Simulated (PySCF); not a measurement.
C7H15, charge +1, singlet, geometry from GFN2-xTB (a state made from the parent by changing its charge); DF-BLYP/6-31G in PySCF.

PySCF was given this input:
```python
from pyscf import gto, scf, dft

mol = gto.M(
    atom='''
C     3.277904   -0.658784   -0.147975
C     2.417740    0.446063    0.191996
C     1.256030    0.348610    1.008346
C     0.270624    0.089152   -0.209985
C    -1.160491    0.165201    0.332533
C    -2.145597   -0.154466   -0.795152
C    -3.571575   -0.092304   -0.258768
H     2.942749   -1.616496    0.243580
H     4.260830   -0.427247    0.288466
H     3.485902   -0.713984   -1.219843
H     2.641777    1.406227   -0.263368
H     1.219701   -0.505826    1.679462
H     0.953194    1.268175    1.502373
H     0.388692    0.839474   -0.992595
H     0.456643   -0.898661   -0.629017
H    -1.365154    1.163267    0.720078
H    -1.288288   -0.551536    1.144235
H    -2.027510    0.564413   -1.606884
H    -1.947585   -1.151305   -1.191238
H    -3.801766    0.899337    0.121351
H    -4.267031   -0.321962   -1.061972
H    -3.719960   -0.814711    0.539412
''',
    basis='6-31g',
    charge=1,
    spin=0,
    verbose=4,
)

mf = dft.RKS(mol)
mf.xc = 'blyp'
mf.DIIS = scf.ADIIS
mf = mf.density_fit(auxbasis='def2-universal-jkfit')
mf.kernel()
```

Output, abridged:

```
PySCF version 2.14.0

[INPUT] verbose = 4
[INPUT] num. atoms = 22
[INPUT] num. electrons = 56
[INPUT] charge = 1
[INPUT] spin (= nelec alpha-beta = 2S) = 0
[INPUT] symmetry False subgroup None
[INPUT] Mole.unit = angstrom
[INPUT] Symbol           X                Y                Z      unit          X                Y                Z       unit  Magmom
[...]
nuclear repulsion = 306.569275290338
number of shells = 65
number of NR pGTOs = 214
number of NR cGTOs = 93
basis = 6-31g
ecp = {}

******** <class 'pyscf.df.df_jk.DFRKS'> ********
method = DFRKS
initial guess = minao
damping factor = 0
level_shift factor = 0
DIIS = <class 'pyscf.scf.diis.ADIIS'>
diis_start_cycle = 1
diis_space = 8
diis_damp = 0
SCF conv_tol = 1e-09
SCF conv_tol_grad = None
SCF max_cycles = 50
direct_scf = False
XC library pyscf.dft.libxc version 7.1.2
    S. Lehtola, C. Steigemann, M. J. T. Oliveira, and M. A. L. Marques,  SoftwareX 7, 1–5 (2018)
XC functionals = blyp
    A. D. Becke,  Phys. Rev. A 38, 3098 (1988)
    C. Lee, W. Yang, and R. G. Parr,  Phys. Rev. B 37, 785 (1988)
    B. Miehlich, A. Savin, H. Stoll, and H. Preuss,  Chem. Phys. Lett. 157, 200 (1989)
radial grids:
    Treutler-Ahlrichs [JCP 102, 346 (1995); DOI:10.1063/1.469408] (M4) radial grids

becke partition: Becke, JCP 88, 2547 (1988); DOI:10.1063/1.454033
pruning grids: <function nwchem_prune>
grids dens level: 3
symmetrized grids: False
atomic radii adjust function: <function treutler_atomic_radii_adjust>
small_rho_cutoff = 0
Set gradient conv threshold to 3.16228e-05
Initial guess from minao.
tot grids = 245952
init E= -275.707483675739
[...]
cycle= 1 E= -275.111148764399  delta_E= 0.596  |g|= 0.633  |ddm|=  3.9
[...]
cycle= 2 E= -273.714880179706  delta_E=  1.4  |g|= 1.91  |ddm|= 2.63
[...]
cycle= 3 E= -275.136987914271  delta_E= -1.42  |g|= 0.58  |ddm|= 1.97
[...]
cycle= 4 E= -275.225210676128  delta_E= -0.0882  |g|= 0.148  |ddm|= 0.674
[...]
cycle= 5 E= -275.210471077994  delta_E= 0.0147  |g|= 0.272  |ddm|= 0.49
[...]
cycle= 6 E= -275.230482672394  delta_E= -0.02  |g|= 0.0614  |ddm|= 0.24
[...]
cycle= 7 E= -275.230417656159  delta_E= 6.5e-05  |g|= 0.0604  |ddm|= 0.156
[...]
cycle= 8 E= -275.231056679829  delta_E= -0.000639  |g|= 0.042  |ddm|= 0.11
[...]
cycle= 9 E= -275.231428433566  delta_E= -0.000372  |g|= 0.0248  |ddm|= 0.0745
[...]
cycle= 10 E= -275.23159183053  delta_E= -0.000163  |g|= 0.00966  |ddm|= 0.037
[...]
cycle= 11 E= -275.23160040263  delta_E= -8.57e-06  |g|= 0.00814  |ddm|= 0.0187
[...]
cycle= 12 E= -275.231619259069  delta_E= -1.89e-05  |g|= 0.00156  |ddm|= 0.00932
[...]
cycle= 13 E= -275.231617659508  delta_E= 1.6e-06  |g|= 0.00281  |ddm|= 0.00483
[...]
cycle= 14 E= -275.231619815221  delta_E= -2.16e-06  |g|= 0.000669  |ddm|= 0.00263
[...]
cycle= 15 E= -275.231619848201  delta_E= -3.3e-08  |g|= 0.00056  |ddm|= 0.00119
[...]
cycle= 16 E= -275.231619889166  delta_E= -4.1e-08  |g|= 0.000381  |ddm|= 0.000869
[...]
cycle= 17 E= -275.231619909663  delta_E= -2.05e-08  |g|= 0.000291  |ddm|= 0.000802
[...]
cycle= 18 E= -275.23161993298  delta_E= -2.33e-08  |g|= 0.000125  |ddm|= 0.000453
[...]
cycle= 19 E= -275.231619927857  delta_E= 5.12e-09  |g|= 0.000184  |ddm|= 0.000331
[...]
cycle= 20 E= -275.231619935313  delta_E= -7.46e-09  |g|= 8.34e-05  |ddm|= 0.000141
[...]
cycle= 21 E= -275.231619937126  delta_E= -1.81e-09  |g|= 3.05e-05  |ddm|= 7.89e-05
[...]
cycle= 22 E= -275.231619937382  delta_E= -2.56e-10  |g|= 3.52e-06  |ddm|= 3.08e-05
[...]
Extra cycle  E= -275.231619937363  delta_E= 1.85e-11  |g|= 8.46e-06  |ddm|= 1.44e-05
converged SCF energy = -275.231619937363
```
